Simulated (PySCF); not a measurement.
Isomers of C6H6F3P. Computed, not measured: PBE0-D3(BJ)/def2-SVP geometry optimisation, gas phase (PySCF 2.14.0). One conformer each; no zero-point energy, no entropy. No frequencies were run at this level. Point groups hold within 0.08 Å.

Problem. Rank from lowest to highest electronic energy at this level (kJ/mol).
A. `[CH2:1]=[CH:2][P:3]([C:4]#[C:5][CH3:6])[C:7]([F:8])([F:9])[F:10]` with C1–C2–P3–C4 -16°
B. `[F:1][C:2]([F:3])([F:4])[CH:5]1[CH:6]=[CH:7][PH:8][CH:9]=[CH:10]1` with C2–C5–C6–C7 -148°, C6–C7–P8–C9 24°, C7–P8–C9–C10 -24°, C2–C5–C10–C9 148°

Solution. B (0.0), A (181.9).

As drawn, the higher has a C≡C bond, which the lower lacks.

```json
{"SMILES": "FC(F)(F)C1C=CPC=C1", "E (Eh)": "-871.93274", "E rel (kJ/mol)": "0.0", "dipole (D)": "1.23", "point group": "Cs", "A, B, C (MHz)": "2560, 703.2, 618.3"}
{"SMILES": "C=CP(C#CC)C(F)(F)F", "E (Eh)": "-871.86346", "E rel (kJ/mol)": "181.9", "dipole (D)": "3.12", "point group": "C1", "A, B, C (MHz)": "1464, 825.8, 631.8"}
```

Problem. How do the relative energies change in single points at PBE0/pcSseg-1 (no added dispersion term) on the same geometries?

Solution. 
```json
{"SMILES": "FC(F)(F)C1C=CPC=C1", "PBE0-D3(BJ)/def2-SVP (kJ/mol)": "0.0", "PBE0/pcSseg-1 (kJ/mol)": "0.0", "shift": "0.0"}
{"SMILES": "C=CP(C#CC)C(F)(F)F", "PBE0-D3(BJ)/def2-SVP (kJ/mol)": "181.9", "PBE0/pcSseg-1 (kJ/mol)": "160.9", "shift": "-21.0"}
```

Each column counts from its own lowest isomer. The order is unchanged; the largest shift is 21.0 kJ/mol.

Wall-clock times with 16 atoms in the input: PBE0/pcSseg-1 NMR shielding (2 runs), 40 to 41 s each; PBE0-D3(BJ)/def2-SVP geometry optimisation (2 runs), 2.3 to 2.6 min each. They ran on one thread of Arm Neoverse V2. Each time covers all that its run computed. The hosts were shared with other jobs.
